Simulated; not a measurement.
Geometry (Å), basis def2-TZVP:
```xyz
5

Zn    -0.34635    -0.19918    -0.27336
C      1.09347     0.62884     0.86303
H      1.56320    -0.22495     1.34320
H      0.54464     1.28148     1.53609
H      1.72187     1.14587     0.14333
```

Output of a run of the program:

```
WARN dft: RAYON_NUM_THREADS=1 ignored (pool sized by the plan → 1); use --threads N
Functional definition: HF
these checks for a lower state are left out or cut short: cluster_reference
integrals: 0.05 GiB planned
819 factors; integrals over basis functions are off by at most 3.2e-4 eV
mean field: 0.22 GiB planned
mean field evaluation 1: about -49440.3612 eV, gradient 5.3e1 eV
mean field evaluation 2: about -49440.5130 eV, gradient 5.3e1 eV
mean field evaluation 4: about -49446.9315 eV, gradient 6.4e0 eV
mean field evaluation 8: about -49447.0119 eV, gradient 7.2e-1 eV
mean field evaluation 16: about -49447.0135 eV, gradient 1.5e-6 eV
mean field -49447.01352445 eV, -1817.1442306338 hartree, gradient 1.5e-6 eV, S^2 0.000000; 0 other end points of the search recorded, 0 dependent functions left out; unrestricted orbitals would lower it
10 core orbitals not correlated
reference -49447.01352445 eV, -1817.1442306338 hartree; 9, 9 occupied and 78, 78 virtual orbitals, 819 factors
densities: 0.18 GiB planned
second order -15.53989257 eV of doubles, -0.00000000 eV of singles
the calculation of the forces begins
relax step   1: F+E_penalty+E_count = -49462.55341701 eV  Δ(F+E_penalty+E_count) = +0.000e0 eV  max|allowed force component| = 5.359e-1 eV/Å  Δτ_max = 0.0000 Å  (51 SCF iters, accepted)
these checks for a lower state are left out or cut short: starts, cluster_reference, orbital_swaps, neighbouring_geometries, increment
integrals: 0.05 GiB planned
819 factors; integrals over basis functions are off by at most 3.2e-4 eV
mean field: 0.22 GiB planned
mean field -49447.00902091 eV, -1817.1440651318 hartree, gradient 3.7e-6 eV, S^2 0.000000; 0 other end points of the search recorded, 0 dependent functions left out; unrestricted orbitals would lower it
10 core orbitals not correlated
reference -49447.00902091 eV, -1817.1440651318 hartree; 9, 9 occupied and 78, 78 virtual orbitals, 819 factors
densities: 0.18 GiB planned
second order -15.55897306 eV of doubles, -0.00000000 eV of singles
the calculation of the forces begins
relax step   2: F+E_penalty+E_count = -49462.56799397 eV  Δ(F+E_penalty+E_count) = -1.458e-2 eV  max|allowed force component| = 3.019e-1 eV/Å  Δτ_max = 0.0144 Å  (51 SCF iters, accepted)
these checks for a lower state are left out or cut short: starts, cluster_reference, orbital_swaps, neighbouring_geometries, increment
integrals: 0.05 GiB planned
819 factors; integrals over basis functions are off by at most 3.2e-4 eV
mean field: 0.22 GiB planned
mean field evaluation 32: about -49446.8662 eV, gradient 7.3e-3 eV
mean field -49446.98817654 eV, -1817.1432991154 hartree, gradient 3.6e-6 eV, S^2 0.000000; 0 other end points of the search recorded, 0 dependent functions left out; unrestricted orbitals would lower it
10 core orbitals not correlated
reference -49446.98817654 eV, -1817.1432991154 hartree; 9, 9 occupied and 78, 78 virtual orbitals, 819 factors
densities: 0.18 GiB planned
second order -15.58598379 eV of doubles, -0.00000000 eV of singles
the calculation of the forces begins
relax step   3: F+E_penalty+E_count = -49462.57416033 eV  Δ(F+E_penalty+E_count) = -6.166e-3 eV  max|allowed force component| = 2.974e-2 eV/Å  Δτ_max = 0.0199 Å  (52 SCF iters, accepted)
these checks for a lower state are left out or cut short: starts, cluster_reference, orbital_swaps, neighbouring_geometries, increment
integrals: 0.05 GiB planned
819 factors; integrals over basis functions are off by at most 3.2e-4 eV
mean field: 0.22 GiB planned
mean field -49446.99188493 eV, -1817.1434353964 hartree, gradient 8.5e-6 eV, S^2 0.000000; 0 other end points of the search recorded, 0 dependent functions left out; unrestricted orbitals would lower it
10 core orbitals not correlated
reference -49446.99188493 eV, -1817.1434353964 hartree; 9, 9 occupied and 78, 78 virtual orbitals, 819 factors
densities: 0.18 GiB planned
second order -15.58234411 eV of doubles, -0.00000000 eV of singles
the calculation of the forces begins
relax step   4: F+E_penalty+E_count = -49462.57422904 eV  Δ(F+E_penalty+E_count) = -6.871e-5 eV  max|allowed force component| = 2.562e-3 eV/Å  Δτ_max = 0.0032 Å  (39 SCF iters, accepted)
these checks for a lower state are left out or cut short: cluster_reference
integrals: 0.05 GiB planned
819 factors; integrals over basis functions are off by at most 3.2e-4 eV
mean field: 0.22 GiB planned
mean field evaluation 64: about -49446.9919 eV, gradient 4.6e-3 eV
mean field -49446.99188493 eV, -1817.1434353964 hartree, gradient 8.5e-6 eV, S^2 0.000000; 1 other end points of the search recorded, 0 dependent functions left out; unrestricted orbitals would lower it
10 core orbitals not correlated
reference -49446.99188493 eV, -1817.1434353964 hartree; 9, 9 occupied and 78, 78 virtual orbitals, 819 factors
densities: 0.18 GiB planned
second order -15.58234411 eV of doubles, -0.00000000 eV of singles
the calculation of the forces begins
Total energy: -49462.57422904 eV, -1817.7160759801 hartree
Atom 0 at    -0.324053    -0.186358    -0.255760 Å, force     0.002562     0.001473     0.002022 eV/Å
Atom 1 at     1.071689     0.616312     0.845835 Å, force     0.002044     0.001176     0.001613 eV/Å
Atom 2 at     1.561468    -0.219812     1.341231 Å, force    -0.001273    -0.001759    -0.000905 eV/Å
Atom 3 at     0.548466     1.278396     1.533065 Å, force    -0.002204    -0.000383    -0.000729 eV/Å
Atom 4 at     1.719263     1.143527     0.147914 Å, force    -0.001128    -0.000507    -0.002001 eV/Å
Dipole moment:    -0.244026    -0.140336    -0.192599 e Å
Checks for a lower state left out: cluster_reference
```

Question: Write an input that produces this run.

Answer: This is not unique; one that fits is 
Input:
```yaml
crystal:
  periodic: [false, false, false]
  atoms:
    - {symbol: Zn, position_ang: [-0.34635109, -0.19918104, -0.27335905]}
    - {symbol: C, position_ang: [1.09346963, 0.62883710, 0.86302549]}
    - {symbol: H, position_ang: [1.56320467, -0.22494741, 1.34319911]}
    - {symbol: H, position_ang: [0.54464400, 1.28148225, 1.53608599]}
    - {symbol: H, position_ang: [1.72186619, 1.14587364, 0.14333342]}
basis:
  gaussian:
    orbitals: def2-TZVP
total_charge: 1
magnetization: {spin_polarized: false}
correlation: {method: mp2, electrons: outside_noble_gas}
relax: {f_tol: 0.003, max_steps: 100}
```
